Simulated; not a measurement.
Computed with an electronic-structure code on PBE0-D4/def2-TZVP structures; ΔE is electronic, products minus reactants. CCSD(T)/CBS is the MP2 limit (def2-TZVPP, def2-QZVPP) plus CCSD(T) − MP2 in def2-TZVPP, frozen cores. DFT in def2-TZVPP. Scalar relativity is left out up to krypton. One conformer a species, not always the lowest.

`FC(F)[O][ZnH]` + `OCF` → `FC[O][ZnH]` + `OC(F)F`  (ligand exchange at a Zn–O bond)

`FC(F)[O][ZnH]`:

Cartesian coordinates in Å:
```
F 0.203 1.408 -0.871
C 0.801 0.208 -0.561
F 0.255 -0.683 -1.458
O 0.559 -0.148 0.680
Zn -1.155 -0.414 1.213
H 1.867 0.299 -0.789
H -2.530 -0.670 1.785
```

`OCF`:

```xyz
6

O    -0.900    0.265    0.539
C     0.122   -0.231   -0.226
F     1.248   -0.465    0.539
H    -0.690    1.165    0.805
H     0.430    0.455   -1.024
H    -0.210   -1.188   -0.632
```

`FC[O][ZnH]`:

```xyz
7

F    -1.288   -0.281    0.022
C    -0.445    0.790    0.443
O     0.827    0.489    0.138
Zn    1.004   -1.121   -0.675
H    -0.819    1.673   -0.091
H    -0.618    0.879    1.523
H     1.339   -2.429   -1.360
```

`OC(F)F`:

Z-matrix (Å, degrees):
```
C
F 1 1.355
F 1 1.355 2 105.7
O 1 1.346 2 111.4 3 -121.2
H 1 1.091 2 109.4 3 117.7
H 4 0.966 1 108.8 2 58.9
```

```tsv
level	ΔE (kJ/mol)	difference from CCSD(T)/CBS
PBE0-D4	11.4	0.8
ωB97M-V	10.3	-0.3
PBE	11.2	0.6
PBE0	11.4	0.8
CCSD/def2-TZVPP	11.5	0.9
CCSD(T)/def2-TZVPP	10.8	0.2
HF/def2-QZVPP	13.3	2.7
MP2/def2-QZVPP	11.1	0.5
HF/CBS(def2)	13.3	2.7
MP2/CBS(def2)	11.0	0.4
CCSD(T)/CBS	10.6	0
```

Largest T1 diagnostic among the species: 0.016.

Wall times of runs on species here (6 to 7 atoms): PBE0-D4/def2-TZVPP single point (4 runs), 0.9 to 4.7 s each on 2 to 4 threads; MP2/def2-QZVPP single point (2 runs), 4.3 to 7.5 s each on 2 threads; CCSD(T)/def2-TZVPP single point (2 runs), 7.5 to 18 s each on 2 threads; PBE0-D4/def2-TZVP vibrational analysis (3 runs), 24 s to 2.5 min each on 2 to 4 threads. They ran on Arm Neoverse N1 or Arm Neoverse V1 (where recorded). Some hosts were shared with other jobs. The program was a development build.
